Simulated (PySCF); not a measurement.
# Simulated absorption spectrum

C4H8F2Si2.
SMILES: `F[C@@H]1[SiH2]C=C[SiH2][C@H]1F`

Computed, not measured: PySCF 2.14.0, density-fitted response routines, TDDFT wB97X-D/def2-SVPD, vertical, gas phase, core orbitals frozen in the response. Geometry: GFN2-xTB, one conformer, isolated molecule.

Broadening: Gaussians 0.25 eV wide at half height, area fixed by f = 4.319×10⁻⁹ ∫ε dν̃. The width is an assumption, not a result. The curve ends short of the highest state used, and states not computed would add to its high-energy end.

E (eV), ε (L mol⁻¹ cm⁻¹) and a bar:
```
     5.34          0 
     5.39          1 
     5.45          6 
     5.50         18 
     5.56         47 
     5.61         83 
     5.67        123 
     5.72        134 
     5.78        110 
     5.83         73 
     5.89         34 
     5.94         14 
     6.00          4 
     6.05          1 
     6.11          0 
     6.16          0 
     6.21          1 
     6.27          9 
     6.32         55 
     6.38        349 
     6.43       1274 #
     6.49       4495 #####
     6.54      10069 ##########
     6.60      19775 ####################
     6.65      27193 ###########################
     6.71      29738 ##############################
     6.76      25107 #########################
     6.82      15325 ###############
     6.87       8084 ########
     6.93       3331 ###
     6.98       2441 ##
     7.04       3659 ####
     7.09       5352 #####
     7.15       6621 #######
     7.20       6280 ######
     7.26       4481 #####
```

Problem. Where are the band maxima, and which computed states make them?

Solution. 217 nm (5.71 eV), ε about 130, made up of S1 (100%); 185 nm (6.70 eV), ε about 30000, made up of S2 (100%); 173 nm (7.16 eV), ε about 6700, made up of S3 (86%) and S4 (12%) (ε in L mol⁻¹ cm⁻¹; maxima over ε = 5, shares over 10%). The states used: S1 5.71 eV (f 0.0012); S2 6.70 eV (f 0.278); S3 7.15 eV (f 0.054); S4 7.20 eV (f 0.0081); S5 7.30 eV (f 0.0019); S6 7.66 eV (f 0.0074); S7 7.77 eV (f 0.0056); S8 7.86 eV (f 0.0003).

Problem. Does any computed singlet lie in the visible range?

Solution. No computed singlet lies in the visible range (380 to 750 nm); the lowest, at 217 nm, stands 2.45 eV above its violet end (3.26 eV).

Problem. Coming from long wavelengths, where does ε first pass 100 L mol⁻¹ cm⁻¹?

Solution. At about 220 nm (5.63 eV), 0.08 eV below S1.

Problem. What would ε be at 6.70 eV, the highest of these maxima, with half the width (0.125 eV)?

Solution. About 59800 L mol⁻¹ cm⁻¹ against 30000, a factor of about 2.00; a lone state at its own centre would give exactly 2.

Time: 84 s of wall time (grids of density and orbitals included); peak memory 1.0 GiB. Hardware: an Arm Neoverse V1 with one thread, shared host with 32 logical CPUs at a one-minute load of 25.
